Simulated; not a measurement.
Reaction (cleavage of the B–Si bond): `CB[SiH](F)F` + `NBN` → `CBNBN` + `F[SiH2]F`

Computed with an electronic-structure code on PBE0-D4/def2-TZVP structures; ΔE is electronic, products minus reactants. CCSD(T)/CBS adds triple-zeta CCSD(T) − MP2 to the extrapolated MP2 energy (def2 sets, frozen cores). This one scheme is used for every species. Functionals use def2-TZVPP. Each species was taken in one conformer, which may not be the lowest.

| level | ΔE (kcal/mol) |
| --- | --- |
| ωB97M-V | -36.8 |
| r2SCAN | -35.8 |
| PBE0 | -34.6 |
| HF/def2-TZVPP | -37.4 |
| SCS-MP2/def2-TZVPP | -38.5 |
| CCSD(T)/def2-TZVPP | -37.5 |
| HF/def2-QZVPP | -37.6 |
| CCSD/CBS(def2) | -36.6 |

Task: What does CCSD(T)/CBS give? (Estimate.)

Result: The calculation gave: -36.9 kcal/mol. The listed levels differ from it by 0.1, 1.1, 2.3, -0.5, -1.6, -0.6, -0.7, 0.3 kcal/mol.

Largest T1 diagnostic among the species: 0.012.

From PBE to PBE0 (25 % exact exchange), in def2-TZVPP and without D4, ΔE moves by −0.8 kcal/mol.

CCSD(T)/CBS has its own doubt, a few kJ/mol and more with outer-core shells, so smaller differences from it don't rank the levels.

Wall times of runs on species here (5 to 13 atoms): PBE0-D4/def2-TZVPP single point (4 runs), 0.6 to 2.4 s each; PBE0-D4/def2-TZVP vibrational analysis (3 runs), 4.1 to 87 s each. They ran on 2 to 4 threads of Arm Neoverse V1 or Arm Neoverse V2 (where recorded). Some hosts were shared, so the times are rough. The program was a development build.
